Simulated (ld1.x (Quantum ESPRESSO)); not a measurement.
**How hard is this polonium (Po) TM semilocal potential?**

ld1.x (Quantum ESPRESSO) 7.5 input, shortened:

```
&input
   title='Po', zed=84., rel=1, dft='PBE', iswitch=3,
   config='[Xe] 4f14 5d10 6s2 6p4 6d-2'
 /
 &inputp
   pseudotype=1, tm=.true., lloc=2,
   nlcc=.true., new_core_ps=.true., rcore=0.95
 /
3
6S  1  0   2.00   0.00  1.90  1.90  0.0
6P  2  1   4.00   0.00  2.55  2.55  0.0
6D  3  2  -2.00   0.30  2.00  2.00  0.0
 &test
   configts(1)='6s2 6p4'
 /
```

The pseudo-atom Hamiltonian at the reference potential is diagonalised in spherical Bessel functions j_l(qr) that vanish at 20 bohr, with q² up to the cutoff. All-electron valence levels (Ry): 6s -1.2430, 6p -0.4132.

Problem. How do the lowest levels (Ry) of each channel move with the cutoff, and are there ghosts?

Solution.

| cutoff (Ry) | s #1 | s #2 | p #1 | d #1 | Σ f·Δε (mRy) |
| --- | --- | --- | --- | --- | --- |
| 8 | -1.1820 | -0.0450 | -0.4015 | 0.0537 | 169.1 |
| 10 | -1.2147 | -0.0479 | -0.4076 | 0.0535 | 79.1 |
| 15 | -1.2271 | -0.0493 | -0.4125 | 0.0534 | 34.5 |
| 18 | -1.2286 | -0.0494 | -0.4125 | 0.0534 | 31.5 |
| 21 | -1.2321 | -0.0496 | -0.4127 | 0.0533 | 23.9 |
| 30 | -1.2408 | -0.0502 | -0.4132 | 0.0532 | 4.6 |
| 35 | -1.2423 | -0.0503 | -0.4132 | 0.0532 | 1.5 |
| 40 | -1.2425 | -0.0504 | -0.4132 | 0.0532 | 1.2 |
| 45 | -1.2425 | -0.0504 | -0.4132 | 0.0532 | 1.1 |
| 55 | -1.2429 | -0.0504 | -0.4132 | 0.0532 | 0.4 |
| 60 | -1.2429 | -0.0504 | -0.4132 | 0.0532 | 0.2 |
| 400 | -1.2430 | -0.0504 | -0.4132 | 0.0530 | 0.0 |

Result: no extra level below or beside the all-electron valence levels (s, p, d tested); the semilocal form is local in each channel, so this says nothing of the separable form that plane-wave codes build from it; 10 mRy is reached at 30 Ry and 1 mRy at 50 Ry.

Run time: the run behind this took 1.6 s of wall time on one thread (processor not recorded).
